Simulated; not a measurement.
Problem. The fermium ion Fm4+, configuration [Rn] 5f10. Calculated with a radial shooting solver on a logarithmic mesh with Libxc functionals: scalar-relativistic Kohn-Sham, PBE, spin-unpolarised, spherical densities, finite nucleus; Fermi nuclear charge, rms radius 5.89 fm (estimated from 0.836 A^(1/3) + 0.57 fm). Some entries of the table are withheld. Estimate them.

orbital  occ.  eigenvalue (eV)  <r^2> (bohr^2)
1s          2        -142608.1       0.0002050
2s          2        -27597.31        0.003027
2p          6        -22195.28        0.002844
3s          2        -7184.993         0.01943
3p          6        -5713.422         0.02161
3d         10        -4596.367         0.01814
4s          2        -1951.328         0.08807
4p          6              (1)          0.1054
4d         10        -1046.613          0.1139
4f         14              (2)             (3)
5s          2        -485.2210          0.3586
5p          6              (4)          0.4628
5d         10        -185.2930          0.6208
6s          2        -105.1349             (5)
6p          6         -67.5774             (6)
5f         10         -51.5573           1.247

Solution. 
(1) 4p eigenvalue (eV): -1472.238
(2) 4f eigenvalue (eV): -616.2309
(3) 4f <r^2> (bohr^2): 0.1077
(4) 5p eigenvalue (eV): -331.3876
(5) 6s <r^2> (bohr^2): 1.666
(6) 6p <r^2> (bohr^2): 2.532

The run behind this took 0.23 s on one thread (processor not recorded).
